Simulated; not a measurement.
The numbers below are computed, except where a source is named.
Ionisation of Md2+, [Rn] 5f13, to Md3+, [Rn] 5f12, under several functionals. Scalar-relativistic Kohn-Sham, spin-polarised, spherical densities, finite nucleus; open shells are filled with parallel spins first (spin-orbit coupling, left out, can overturn this in heavy ions); a radial shooting solver on a logarithmic mesh with Libxc functionals.

| functional | E(Md2+) (hartree) | Exc (hartree) | IE (eV) | -e(HOMO) (eV) | <r> HOMO (bohr) | IE error (eV) |
|---|---|---|---|---|---|---|
| r2SCAN | -35612.0112 | -560.7202 | 27.346 | 19.893 | 1.077 | +3.046 |
| SOGGA | -35598.7177 | -551.6912 | 27.438 | 19.963 | 1.079 | +3.138 |
| LDA (Slater exchange, Perdew-Zunger correlation) | -35590.7014 | -543.7771 | 27.817 | 20.336 | 1.080 | +3.517 |
| revPBE | -35608.3691 | -561.2766 | 27.437 | 19.964 | 1.079 | +3.137 |
| RPBE | -35608.6299 | -561.5390 | 27.441 | 19.972 | 1.079 | +3.141 |

NIST Atomic Spectra Database: 24.3 eV (semi-empirical). Closest: r2SCAN. The Delta-SCF values span 0.47 eV, the total energies 21.31 hartree. The highest occupied level is 5f. Open shells are spherical and high-spin; term and fine-structure splittings are not resolved. Spin-orbit splitting is averaged out at the scalar-relativistic level.

Time and hardware: 10 timed runs behind this took 0.32 to 0.35 s of wall time each (median 0.34 s), on one thread of Arm Neoverse V2. The hosts were shared, so the times are rough.
